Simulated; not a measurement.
Neutral arsenic, configuration [Ar] 3d10 4s2 4p3 (the NIST ground configuration).

Method: scalar-relativistic Kohn-Sham, RPBE, spin-polarised, spherical densities, finite nucleus; open shells are filled with parallel spins first; Fermi nuclear charge, rms radius 4.0968 fm; computed with a radial shooting solver on a logarithmic mesh with Libxc functionals.

Energy parts (eV):
| part | energy |
|---|---|
| total | -61527.269 |
| kinetic | 62711.601 |
| electron-nucleus | -148304.140 |
| Hartree | 26348.948 |
| exchange-correlation | -2283.678 |

Orbitals (lengths in bohr, moments of r in powers of bohr; <r^-3> diverges for s and p1/2; r(max) is where P^2 peaks):
orbital,occ.,eigenvalue (eV),r(max),<r^-3>,<r>,<r^4>
1s up,1,-11720.07,0.02973,-,0.04549,0.00001998
1s down,1,-11719.96,0.02973,-,0.04549,0.00001998
2s up,1,-1486.515,0.1700,-,0.2027,0.004068
2s down,1,-1486.471,0.1700,-,0.2027,0.004067
2p up,3,-1303.126,0.1363,1106,0.1772,0.002973
2p down,3,-1303.029,0.1363,1106,0.1772,0.002973
3s up,1,-190.0618,0.5216,-,0.5982,0.2731
3s down,1,-189.9395,0.5217,-,0.5981,0.2723
3p up,3,-133.3532,0.5211,153.1,0.6172,0.3462
3p down,3,-133.2111,0.5212,153.1,0.6169,0.3438
3d up,5,-40.2996,0.4774,16.86,0.6804,0.8214
3d down,5,-40.0561,0.4773,16.96,0.6755,0.7742
4s up,1,-15.1711,1.635,-,1.947,31.23
4s down,1,-12.7117,1.603,-,1.943,32.60
4p up,3,-5.9068,1.993,8.373,2.510,102.6
4p down,0,-3.5080,1.987,7.892,2.667,147.0

The highest occupied level is 4p up at -5.907 eV. Summed over all electrons, <r^2> = 40.71 bohr^2, which gives a Langevin (diamagnetic) susceptibility term of -32.2 x 10^-6 cm^3/mol.

The run behind this needed 0.13 s of wall time on one thread (processor not recorded).
